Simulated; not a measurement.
Reaction (cleavage of the Sn–B bond): `C[B](F)[SnH3]` + HCl → `[Cl][SnH3]` + `CBF`

Isolated molecules relaxed with PBE0-D4/def2-TZVP; ΔE leaves out vibrations. CCSD(T)/CBS adds triple-zeta CCSD(T) − MP2 to the extrapolated MP2 energy (def2 sets, frozen cores). This one scheme is used for every species. Functionals use def2-TZVPP. Elements past krypton have def2 core potentials. For Sn outer-core shells are correlated without core-valence functions, which leaves a few kJ/mol of doubt a bond.

```
        species  r2SCAN-D4 energy (Eh)
`C[B](F)[SnH3]`             -380.80254
            HCl             -460.78592
   `[Cl][SnH3]`             -676.38550
          `CBF`             -165.24304
```

Question: Work out ΔE.

Answer: ΔE = (-676.38550) + (-165.24304) − (-380.80254) − (-460.78592) = -0.04008 Eh = -25.2 kcal/mol. CCSD(T)/CBS gives -24.8 kcal/mol.

Largest T1 diagnostic among the species: 0.014.

In def2-TZVPP, CCSD(T) changes the Hartree–Fock value by +8.7 kcal/mol (the triples alone add +0.8 kcal/mol) and MP2 changes it by +7.6 kcal/mol. The D4 term adds +1.0 kcal/mol with B3LYP and +0.6 kcal/mol with PBE0; it sums over pairs of atoms, weighted by their polarisabilities, and B3LYP, whose exchange is more repulsive, gets the larger term. From PBE to PBE0 (25 % exact exchange), in def2-TZVPP and without D4, ΔE moves by −1.5 kcal/mol.

B3LYP here is the variant with VWN-RPA as its local correlation; programs differ in this.

Wall-clock times of runs on species here (2 to 10 atoms): PBE0-D4/def2-TZVPP single point (4 runs), 0.2 to 1.9 s each on 2 to 4 threads; PBE0-D4/def2-TZVP vibrational analysis (3 runs), 1.5 to 48 s each on 2 threads. They ran on AMD EPYC 7R13 or Arm Neoverse V2 (where recorded). Some hosts were shared with other jobs. The program was a development build.
